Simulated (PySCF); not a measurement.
# Excitation energy of Rn by level of theory

Rn [Rn] (1S) → Rn [Xe] 4f14 5d10 6s2 6p5 6d1 (high-spin determinant), as a difference of total energies. All numbers are calculated (PySCF 2.14, scalar relativity by spin-free X2C-1e, in aug-cc-pwCVTZ-DK3 (11s10p8d5f1g, 125 functions)). Correlated levels: valence: [Xe] 4f14 5d10 frozen. The calculations carry no spin-orbit coupling.

| method | excitation energy (eV) |
| --- | --- |
| UHF | 9.743 |
| MP2 (valence) | 10.212 |
| SCS-MP2 (valence) | 10.237 |
| CCSD (valence) | 10.111 |
| CCSD(T) (valence) | 10.128 |

How much does correlation contribute at CCSD(T) (valence)?

10.128 − (9.743) = 0.385 eV, measured against UHF.

A first-order spin-orbit estimate (lowest level to lowest level, LS coupling) adds -0.984 eV.

The promoted electron is Rydberg-like, and one or two diffuse shells describe it only roughly, which tends to raise the upper state.

One determinant can mix LS terms or lose the atom's symmetry, so its energy needn't be that of a pure term.
